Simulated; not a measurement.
One geometry of trans-NiH2(CO)2 (C2H2NiO2), several levels of theory.

```yaml
crystal:
  periodic: [false, false, false]
  atoms:
    - {symbol: Ni, position_ang: [-0.001689, 0.000020, 0.008823]}
    - {symbol: H, position_ang: [1.508198, 0.005289, 0.035139]}
    - {symbol: C, position_ang: [-0.006758, 1.753573, -0.005013]}
    - {symbol: O, position_ang: [-0.009544, 2.906376, -0.019548]}
    - {symbol: H, position_ang: [-1.511611, -0.005482, -0.016430]}
    - {symbol: C, position_ang: [0.007009, -1.753461, 0.003321]}
    - {symbol: O, position_ang: [0.014406, -2.906304, -0.006291]}
basis:
  gaussian: {orbitals: def2-TZVP, initial_orbitals: start.molden}
hamiltonian: {xc: {name: BLYP}, dispersion: d4}
scf: {omitted_lower_state_checks: [starts]}
output: {orbitals: {seedname: orbitals}}
```

The file start.molden holds the orbitals of an earlier run on this structure, at another level or in another basis.

```sh
$ dft run in.yaml --threads 2 --pin off --events-out ev --progress --plain --max-ram 4352MiB
```

It prints (some lines left out):

```
Functional definition: BLYP
1197 factors; their error is unknown
mean field evaluation 1: about -47249.0095 eV, gradient 1.6e1 eV
mean field evaluation 2: about -47249.3605 eV, gradient 5.7e-1 eV
mean field evaluation 4: about -47249.3449 eV, gradient 1.5e-1 eV
mean field -47249.34491972 eV, -1736.3813990433 hartree, gradient 2.6e-5 eV, S^2 0.000000; 0 other end points of the search recorded, 0 dependent functions left out
reference -47249.34525726 eV, -1736.3814114477 hartree; 29, 29 occupied and 152, 152 virtual orbitals, 1197 factors
Total energy: -47249.64396917 eV, -1736.3923889079 hartree
Checks for a lower state left out: starts
```

Run time 2.5 s (2 threads of Intel Xeon Platinum 8375C on a shared host).

First input, but with `correlation: {method: ccsd_t}` and without the key `hamiltonian` (abridged; 3.1 min):

```
Functional definition: HF
mean field -47169.11081866 eV, -1733.4328502140 hartree, gradient 5.5e-6 eV, S^2 0.000000
9 core orbitals not correlated: weight in the atoms' cores, before any rotation towards them, 1.000 or more for the frozen orbitals, at most 0.000 for the correlated occupied ones
second order -41.37765895 eV of doubles, -0.00000000 eV of singles
cycle   1  -35.04451041 eV  change     6.3e0 eV  update   3.7e-1
cycle   2  -38.40027864 eV  change    -3.4e0 eV  update   2.3e-1
cycle   3  -38.95196843 eV  change   -5.5e-1 eV  update   1.1e-1
cycle   4  -39.03277770 eV  change   -8.1e-2 eV  update   6.0e-2
cycle   5  -39.00378816 eV  change    2.9e-2 eV  update   1.8e-2
cycle   6  -39.01936902 eV  change   -1.6e-2 eV  update   9.8e-3
cycle   7  -39.01580190 eV  change    3.6e-3 eV  update   4.7e-3
cycle   8  -39.01080188 eV  change    5.0e-3 eV  update   2.0e-3
cycle   9  -39.01395496 eV  change   -3.2e-3 eV  update   7.8e-4
cycle  10  -39.01565676 eV  change   -1.7e-3 eV  update   4.6e-4
cycle  11  -39.01504240 eV  change    6.1e-4 eV  update   2.2e-4
cycle  12  -39.01486452 eV  change    1.8e-4 eV  update   1.4e-4
cycle  13  -39.01516467 eV  change   -3.0e-4 eV  update   7.4e-5
cycle  14  -39.01489971 eV  change    2.6e-4 eV  update   4.5e-5
cycle  15  -39.01500074 eV  change   -1.0e-4 eV  update   2.6e-5
cycle  16  -39.01504803 eV  change   -4.7e-5 eV  update   1.2e-5
perturbative correction -1.94615466 eV, -0.0715198646 hartree
Total energy: -47210.07202135 eV, -1734.9381466483 hartree
Checks for a lower state left out: starts
```

The first input with `hamiltonian: {xc: {name: PBE-QIDH}}` and without the key `output` (abridged; 8.5 s):

```
Functional definition: PBE-QIDH
mean field -47210.77167917 eV, -1734.9638585990 hartree, gradient 3.2e-6 eV, S^2 0.000000
9 core orbitals not correlated: weight in the atoms' cores, before any rotation towards them, 1.000 or more for the frozen orbitals, at most 0.000 for the correlated occupied ones
second order -49.65039215 eV of doubles, -0.00000000 eV of singles
Total energy: -47227.32182110 eV, -1735.5720650968 hartree
Checks for a lower state left out: starts
```

As the first input, with `hamiltonian: {xc: {text: "exchange = 0.90*pbe_x + 0.10*exact_x\ncorrelation = pbe_c"}}` (abridged; 4.9 s):

```
Functional definition: unnamed
mean field -47234.00361847 eV, -1735.8176166210 hartree, gradient 9.2e-6 eV, S^2 0.000000
Total energy: -47234.00365425 eV, -1735.8176179363 hartree
Checks for a lower state left out: starts
```

As the first input, with `gaussian: {orbitals: 6-31G, initial_orbitals: start.molden}`, `hamiltonian: {xc: hf}` (abridged; 1.3 s):

```
Functional definition: HF
mean field -47156.53816278 eV, -1732.9708136325 hartree, gradient 2.2e-5 eV, S^2 0.000000
Total energy: -47156.53816278 eV, -1732.9708136325 hartree
Checks for a lower state left out: starts
```

As the first input, with `hamiltonian: {xc: {name: r2SCAN0}, dispersion: d4}` (abridged; 7.5 s):

```
Functional definition: r2SCAN0
mean field -47240.34395543 eV, -1736.0506197069 hartree, gradient 1.4e-5 eV, S^2 0.000000
Total energy: -47240.38205840 eV, -1736.0520199651 hartree
Checks for a lower state left out: starts
```

The first input with `hamiltonian: {xc: pbe0, dispersion: d4}`, `output: {forces: true, orbitals: {seedname: orbitals}}` (abridged; 6 s):

```
Functional definition: PBE0
mean field -47233.11724064 eV, -1735.7850428367 hartree, gradient 1.8e-5 eV, S^2 0.000000
Total energy: -47233.23100917 eV, -1735.7892237529 hartree
Atom 0 force     0.000543     0.000993     0.005195 eV/Å
Atom 1 force    -0.189609    -0.000444    -0.006244 eV/Å
Atom 2 force    -0.007740     2.744993    -0.036549 eV/Å
Atom 3 force     0.006182    -2.621208     0.036944 eV/Å
Atom 4 force     0.190144     0.000744     0.000231 eV/Å
Atom 5 force     0.019285    -2.746765    -0.026171 eV/Å
Atom 6 force    -0.018804     2.621687     0.026595 eV/Å
Dipole moment:     0.000629     0.000111     0.002286 e Å
Checks for a lower state left out: starts
```

Geometry: PBE-D4/def2-SVP.

The 6-31G sets use Cartesian d functions. Correlated methods freeze 9 core orbitals; core or outer-core shells of Ni are correlated, in sets that lack core-valence functions.
